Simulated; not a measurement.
Reactions of CH$_{6}$GeTe, SMILES `C[Te][GeH3]`.

Program: an electronic-structure code. Geometries: PBE0-D4/def2-TZVP. ΔE: electronic, gas phase. CBS: MP2 limit from def2 TZ/QZ plus the TZ coupled-cluster correction, frozen cores. This one scheme is used for every species. Elements past krypton have def2 core potentials. For Ge, Se, Te outer-core shells are correlated without core-valence functions, which leaves a few kJ/mol of doubt a bond. Scalar relativity is left out up to krypton. Each species was taken in one conformer, which may not be the lowest.

Q: Order these by ΔE at CCSD(T)/CBS, lowest first. (Estimate.)
A. `C[Te][GeH3]` + `C[Se][SiH](O)F` → `C[Te][SiH](O)F` + `C[Se][GeH3]`
B. `C[Te][GeH3]` + `C#C[SiH3]` → `C#C[SiH2][Te]C` + GeH₄
C. `C[Te][GeH3]` + `BC` → `CB[Te]C` + GeH₄
D. `C[Te][GeH3]` + `[SiH3][SiH2][S][GeH3]` → `[GeH3][S][GeH3]` + `C[Te][SiH2][SiH3]`
E. `C[Te][GeH3]` + `COC(C)=N` → `C[Te]C(C)=N` + `C[O][GeH3]`
F. `C[Te][GeH3]` + `C=C(N)CF` → `C=C(N)[Te]C` + `F[CH2][GeH3]`
G. `C[Te][GeH3]` + `[CH3][ZnH]` → `[CH3][Zn][Te]C` + GeH₄
H. `C[Te][GeH3]` + `C=CF` → `C[Te]/C=C/F` + GeH₄

A: G (-59.0 kJ/mol), C (-22.0 kJ/mol), B (+1.6 kJ/mol), D (+11.4 kJ/mol), A (+21.3 kJ/mol), E (+66.5 kJ/mol), H (+90.5 kJ/mol), F (+107.3 kJ/mol).

Largest T1 diagnostic: 0.014, for `[CH3][ZnH]`.

Wall-clock times of runs on species here (5 to 12 atoms): PBE0-D4/def2-TZVP relaxation (22 runs), 2.5 s to 3 min each; PBE0-D4/def2-TZVP vibrational analysis (11 runs), 17 s to 2.1 min each. They ran on 2 to 4 threads of various AMD EPYC, Arm Neoverse and Intel Xeon processors (where recorded). Some hosts were shared, so the times are rough. The program was a development build.
